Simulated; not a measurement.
`CB(Cl)O[SiH3]` + H₂ → `CBCl` + `O[SiH3]`  (hydrogenolysis of a B–O bond)

Program: an electronic-structure code. Geometries: PBE0-D4/def2-TZVP. ΔE: electronic, gas phase. CBS: MP2 limit from def2 TZ/QZ plus the TZ coupled-cluster correction, frozen cores. This one scheme is used for every species. DFT in def2-TZVPP. B3LYP here is the variant with VWN-RPA as its local correlation; programs differ in this. One conformer a species, not always the lowest.

Problem. Is it downhill or uphill in electronic energy at CCSD(T)/CBS, and by how much? (Estimate.)

Solution. The program gave: Uphill: ΔE = +123.5 kJ/mol.

Problem. What do these levels give: PBE-D4, r2SCAN-D4, r2SCAN0-D4, PBE, B3LYP, SCS-MP2/def2-TZVPP? (Best estimate.)

Solution. Computed: PBE-D4 122.1, r2SCAN-D4 128.1, r2SCAN0-D4 125.7, PBE 113.9, B3LYP 113.1, SCS-MP2/def2-TZVPP 122.5 kJ/mol.

Problem. What do rigid-rotor, harmonic-oscillator terms from PBE0-D4/def2-TZVP frequencies (298.15 K, 1 bar) make of the CCSD(T)/CBS value? (Estimate.)

Solution. The program gave: ΔZPE = +15.2 kJ/mol, ΔH = +134.5 kJ/mol, ΔS = 49 J/(mol·K), ΔG = +119.9 kJ/mol.

Largest T1 diagnostic among the species: 0.012.

At CCSD(T), def2-SVP lies +14.0 kJ/mol from the extrapolated value and def2-TZVPP −0.6 kJ/mol. Leaving LDA and LC-ωPBE aside and taking each functional with its dispersion term where it has one, the values, not all of them listed here, spread over 9.2 kJ/mol, from B2PLYP to BLYP-D4. LDA lies +14.9 kJ/mol from PBE without D4.

Wall times of runs on species here (2 to 11 atoms): CCSD(T)/def2-SVP single point (4 runs), 0.1 to 6 s each; PBE0-D4/def2-TZVPP single point (4 runs), 0.05 to 3.8 s each; r2SCAN-D4/def2-TZVPP single point (4 runs), 0.2 to 5.5 s each; PBE0-D4/def2-TZVP vibrational analysis (4 runs), 0.15 s to 2.5 min each. They ran on 2 to 4 threads (processor not recorded). The program was a development build.
